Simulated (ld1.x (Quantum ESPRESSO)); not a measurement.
**Building the TM potential for titanium (Ti) (PBE, fully relativistic).**

```json
{
  "Element": "Ti",
  "Generator": "ld1.x (Quantum ESPRESSO) 7.5",
  "Type": "norm-conserving Troullier–Martins (Kleinman–Bylander form)",
  "Functional": "PBE",
  "Relativity": "fully relativistic",
  "Frozen core": "[Ne] 3s2",
  "Valence charge": "10",
  "Reference configuration": "3p6 3d2 4s1 4p0 (charge +1)",
  "Partial waves": "4s (bound): rc 2.95 bohr; 3p (bound): rc 1.45 bohr; 3d (bound): rc 1.50 bohr",
  "Local potential": "the d channel",
  "Core correction": "none"
}
```

Open shells are filled in proportion to 2j + 1 (rel_dist='average').

(1) Estimate the cutoffs (Ry, on a coarse ladder) from which the occupation-weighted sum of valence levels, in a spherical-Bessel basis at the reference potential, stays within 10 and 1 mRy of its value at 400 Ry.

(2) Does the potential have ghost states?

(3) Which valence shell sets the plane-wave cutoff?

(4) Tests: 3p6 3d2 4s2 4p0; 3p6 3d2 4s0 4p0; 3p6 3d1 4s0 4p0; 3p6 3d3 4s0 4p0; 3p6 3d2 4s1 4p1; 3p6 3d3 4s1 4p0; 3p5 3d2 4s2 4p0. Which has the largest error in its energy relative to the reference configuration, and how large is it?

## Answers

(1) 80 Ry and 90 Ry.

(2) Ghost state, extra bound levels that the all-electron valence spectrum of the same l lacks: s at -192.1 eV. A true bound ghost makes a file unfit for plane-wave use.

(3) 3d: its level needs 90 Ry to come within 1 mRy, against 45 Ry for 3p.

(4) 3p5 3d2 4s2 4p0, with -171 meV (all-electron minus pseudo) on +38.21 eV.

Timing: the calculation behind this took 6.5 s on one thread (processor not recorded).
